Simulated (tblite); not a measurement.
C4H15NP2Si.
Numbering: `[CH3:1][CH2:2][CH2:3][N:4]([CH3:5])[SiH:6]([PH2:7])[PH2:8]` (hydrogens: H9, H10, H11 on C1; H12, H13 on C2; H14, H15 on C3; H16, H17, H18 on C5; H19 on Si6; H20, H21 on P7; H22, H23 on P8)

Structure used (GFN2-xTB), in Å, numbered top down from 1:
```
atom  x, y, z in Å
C1    -3.267    0.153   -0.033
C2    -1.871   -0.222   -0.513
C3    -0.883   -0.297    0.652
N4     0.476   -0.576    0.254
C5     0.736   -1.950   -0.096
Si6    1.485    0.681   -0.333
P7     3.587   -0.079   -0.031
P8     0.923    2.527    0.829
H9    -3.248    1.122    0.460
H10   -3.958    0.206   -0.871
H11   -3.640   -0.585    0.674
H12   -1.510    0.526   -1.221
H13   -1.906   -1.185   -1.025
H14   -0.883    0.667    1.173
H15   -1.206   -1.067    1.362
H16    1.811   -2.092   -0.204
H17    0.376   -2.609    0.697
H18    0.256   -2.241   -1.036
H19    1.268    1.066   -1.752
H20    3.773   -0.433   -1.354
H21    4.177    1.157   -0.223
H22    1.398    2.064    2.042
H23    2.103    3.192    0.559
```

Computed values, GFN2-xTB/tblite, gas phase, harmonic and unscaled. Errors from tens to a few hundred cm⁻¹ against measured bands are possible. Modes of hydrogen on phosphorus and silicon can be 10 to 20 % off. One conformer, not necessarily the lowest.

Harmonic wavenumbers (cm⁻¹): 31.2, 54.0, 57.0, 104.8, 113.5, 123.9, 134.1, 147.3, 172.5, 195.4, 227.5, 262.1, 312.0, 374.2, 422.4, 465.1, 526.7, 597.8, 623.3, 686.7, 688.8, 696.0, 722.4, 765.1, 786.3, 901.3, 931.2, 1037.0, 1088.2, 1091.6, 1103.4, 1115.6, 1138.6, 1148.6, 1204.5, 1228.3, 1262.8, 1297.7, 1318.8, 1358.6, 1414.0, 1418.7, 1467.0, 1477.2, 1489.2, 1498.0, 1501.9, 1503.7, 2033.8, 2309.6, 2312.4, 2389.8, 2397.1, 2917.3, 2920.7, 2925.7, 2970.9, 2977.0, 2987.5, 2991.9, 3033.2, 3038.4, 3042.4.

A = 1544, B = 705.3, C = 520.7 MHz; mass 167.045 u (most abundant isotopes); point group C1, symmetry number 1.

Question: Zero-point energy?

Answer: Half the sum of the wavenumbers: 39767 cm⁻¹ = 475.72 kJ/mol.

Question: What is S at 350 K and 1 bar for an ideal gas of classical rigid rotors and harmonic oscillators?

Answer: Translation 176.02, rotation 130.52, vibration 224.11: S = 530.7 J/(mol K).

Question: And Cp and H(350 K) − H(0)?

Answer: Cp = 229.94 J/(mol K), of which vibrations give 196.69 (their classical limit is 63 R = 523.8); H(350 K) − H(0) = 49.95 kJ/mol without the zero-point energy, 38.31 from vibrations.

Question: Blend soft modes into free rotors: weight 1/[1 + (100 cm⁻¹/ν̃)⁴] for the oscillator and the rest for a rotor with moment μB/(μ + B), μ = h/(8π²ν), B = 10⁻⁴⁴ kg m². What vibrational entropy results?

Answer: 202.23 J/(mol K) in place of 224.11, which changes −T·S at 350 K by +7.66 kJ/mol.

Question: How do the functions run with temperature in this model?

Answer: 
```csv
T (K),S (J/(mol K)),Cp (J/(mol K)),H − H(0) (kJ/mol),G − H(0) (kJ/mol),ln q(vib)
50,268.2,73.7,2.51,-10.90,1.14
100,331.5,110.1,7.18,-25.97,3.38
298.15,495.8,205.8,38.65,-109.16,11.81
373.15,545.7,240.4,55.39,-148.24,14.66
500,623.5,292.2,89.27,-222.48,19.22
750,757.4,368.4,172.49,-395.58,27.52
1000,870.9,419.9,271.45,-599.49,35.03
```

q(vib) and H(0) count from the zero-point level.

Question: What must be added to the electronic energy to get the Gibbs energy at 350 K and 1 bar?

Answer: ZPE + [H(350 K) − H(0)] − T·S = 475.72 + 49.95 − 185.73 = 339.94 kJ/mol.

Question: Which modes carry the vibrational entropy at 350 K?

Answer: 31.2 cm⁻¹: 25.40; 54.0 cm⁻¹: 20.85; 57.0 cm⁻¹: 20.40; 104.8 cm⁻¹: 15.38; 113.5 cm⁻¹: 14.73; 123.9 cm⁻¹: 14.01 J/(mol K); the other 57 give 113.35 together.

Hindered rotation and anharmonicity are outside this model. Other conformers, if any are populated, would add a mixing term that is left out. The structure is chiral; the term R ln 2 for an equal mix with its mirror image is left out.

The run took 1.2 s on an Arm Neoverse V2 with one thread, no GPU, shared host. This covers the Hessian and the dipole derivatives.
